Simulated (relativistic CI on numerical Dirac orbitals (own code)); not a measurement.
Line list: Electric-dipole lines, Fr⁸⁴⁺

Computed by Dirac-Coulomb-Breit CI, KLI orbitals optimised for each configuration, model QED (radiative potential, 1s self-energy scaled to tabulated hydrogen-like ionisation energies), unscaled Slater integrals (own radial code, finite nucleus).

CI space (outside the closed core 1s2): 2s, 2p, 3s, 3p, 3d, 4s, 4p, 4d, 4f, 5s, 5p, 5d, 5f, 5g, 6s, 6p, 6d. Levels of other configurations are missing.

```
λ vac (Å)           Lower           Upper   A (s⁻¹)  log gf  S velocity/length
   0.7237   2p ²P°1/2 [2]    3d ²D3/2 [7]  3.31e+15    0.02               1.00
   0.8738   2p ²P°3/2 [3]    3d ²D5/2 [8]  3.33e+15    0.36               1.00
   1.6976    3d ²D3/2 [7]  5f ²F°5/2 [21]  2.40e+14   -0.21               1.00
   1.7514    3d ²D5/2 [8]  5f ²F°7/2 [23]  2.38e+14   -0.06               1.00
   2.0947   3p ²P°1/2 [5]   4d ²D3/2 [12]  2.81e+14   -0.13               1.00
   2.4446   3p ²P°3/2 [6]   4d ²D5/2 [14]  3.62e+14    0.29               1.00
   2.4502    3d ²D3/2 [7]  4f ²F°5/2 [13]  7.04e+14    0.58               1.00
   2.5509    3d ²D5/2 [8]  4f ²F°7/2 [15]  7.16e+14    0.75               1.00
   3.5938    2s ²S1/2 [1]   2p ²P°3/2 [3]  4.55e+13   -0.45               1.02
   5.2651  4p ²P°3/2 [11]   5d ²D5/2 [20]  7.45e+13    0.27               1.00
   5.2764   4d ²D3/2 [12]  5f ²F°5/2 [21]  1.28e+14    0.51               1.00
   5.4633   4d ²D5/2 [14]  5f ²F°7/2 [23]  1.35e+14    0.68               1.00
   5.4634  4f ²F°5/2 [13]   5g ²G7/2 [22]  2.19e+14    0.89               1.00
   5.5502  4f ²F°7/2 [15]   5g ²G9/2 [24]  2.22e+14    1.01               1.00
   9.7002  5p ²P°3/2 [18]   6d ²D5/2 [29]  2.20e+13    0.27               1.00
   12.137    3s ²S1/2 [4]   3p ²P°3/2 [6]  7.30e+12   -0.19               1.01
   29.150    4s ²S1/2 [9]  4p ²P°3/2 [11]  1.79e+12   -0.04               1.01
   30.734  4p ²P°1/2 [10]   4d ²D3/2 [12]  1.29e+12   -0.14               1.01
   57.619   5s ²S1/2 [16]  5p ²P°3/2 [18]  5.89e+11    0.07               1.01
   100.53   6s ²S1/2 [25]  6p ²P°3/2 [27]  2.35e+11    0.15               1.02
```

Terms are leading LS components. Brackets give the number of a level in order of energy, since labels repeat. The list gives strong lines, with weight on those to low levels. Levels whose partners in the same complex of configurations lie outside the list can be far off, and so can their lines. Rates are taken at the computed energies, electric ones in the length gauge. A velocity-to-length ratio far from 1 marks an uncertain rate.

At this charge energies of transitions that change n are usually good to better than 1 %, and those within a shell (Δn = 0) to a few per cent.

Run time: the calculation behind this took 0.93 s (wall time) on one thread (processor not recorded).
